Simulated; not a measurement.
Consider the substitution at a C–Al bond: `[CH3][AlH][O]CS` + `CO[SiH](F)[SeH]` → `CO[SiH](F)[Se]C` + `[AlH2][O]CS`.

Gas-phase electronic energies from the program, PBE0-D4/def2-TZVP geometries. CCSD(T)/CBS is the MP2 limit (def2-TZVPP, def2-QZVPP) plus CCSD(T) − MP2 in def2-TZVPP, frozen cores. DFT in def2-TZVPP. B3LYP here is the variant with VWN-RPA as its local correlation; programs differ in this. For Se outer-core shells are correlated without core-valence functions, which leaves a few kJ/mol of doubt a bond. Scalar relativity is left out up to krypton. Each species was taken in one conformer, which may not be the lowest. Close contacts that the SMILES don't draw, and that count in the energies: S···Al 2.56 Å in `[CH3][AlH][O]CS`; S···Al 2.54 Å in `[AlH2][O]CS`.

`[CH3][AlH][O]CS`:

Cartesian coordinates in Å:
```
C 2.035 0.390 0.246
Al 0.221 0.853 -0.293
O -1.088 0.533 0.862
C -1.928 -0.359 0.279
S -1.024 -1.211 -1.140
H 2.664 0.171 -0.623
H 2.509 1.225 0.774
H 2.068 -0.475 0.914
H -0.094 1.962 -1.388
H -2.273 -1.148 0.955
H -2.794 0.092 -0.224
H -0.296 -2.032 -0.362
```

`CO[SiH](F)[SeH]`:

Z-matrix (Å, degrees):
```
C
O 1 1.412
H 1 1.094 2 111.3
H 1 1.094 2 111.1 3 121.4
H 1 1.090 2 107.8 3 -119.6
Si 2 1.621 1 126.2 3 -51.4
Se 6 2.264 2 112.7 1 55.0
F 6 1.586 2 104.4 1 176.0
H 6 1.479 2 113.4 1 -65.9
H 7 1.470 6 91.9 2 51.8
```

`CO[SiH](F)[Se]C`:

Z-matrix (Å, degrees):
```
C
O 1 1.412
H 1 1.090 2 107.9
H 1 1.094 2 111.4 3 119.5
H 1 1.095 2 111.1 3 -119.1
Si 2 1.622 1 126.0 3 -175.0
Se 6 2.252 2 109.9 1 61.2
F 6 1.589 2 105.4 1 -177.5
H 6 1.484 2 113.5 1 -61.4
C 7 1.960 6 95.9 2 -163.2
H 10 1.087 7 110.1 6 -79.0
H 10 1.089 7 110.2 6 43.3
H 10 1.088 7 106.4 6 161.9
```

`[AlH2][O]CS`:

```xyz
9

Al   -1.140    0.348   -0.784
O     0.617    0.278   -0.994
C     1.163    0.129    0.240
S    -0.186   -0.425    1.437
H    -1.761    1.780   -0.504
H    -1.975   -0.837   -1.423
H     1.956   -0.624    0.286
H     1.523    1.063    0.694
H    -0.196   -1.711    1.047
```

```tsv
level	ΔE (eV)
B3LYP	0.55
MP2/def2-TZVPP	0.52
```

What does CCSD(T)/CBS give? (Best estimate.)

The program gave: +0.54 eV. The listed levels differ from it by 0.01, -0.02 eV.

Largest T1 diagnostic among the species: 0.012.

CCSD(T)/CBS has its own doubt, a few kJ/mol and more with outer-core shells, so smaller differences from it don't rank the levels.

Wall-clock times of runs on species here (9 to 13 atoms): PBE0-D4/def2-TZVPP single point (4 runs), 2.4 to 7.5 s each on 2 to 4 threads, plus one NVIDIA H100 GPU for one of the runs; MP2/def2-QZVPP single point (4 runs), 9 to 45 s each on 2 to 4 threads, plus one NVIDIA H100 GPU for one of the runs; CCSD(T)/def2-TZVPP single point (4 runs), 12 s to 5.4 min each on 2 to 4 threads, plus one NVIDIA H100 GPU for one of the runs; PBE0-D4/def2-TZVP vibrational analysis (3 runs), 2 to 3.9 min each on 2 to 4 threads. They ran on various AMD EPYC, Arm Neoverse and Intel Xeon processors (where recorded). Some hosts and some GPUs were shared, so the times are rough. The program was a development build.
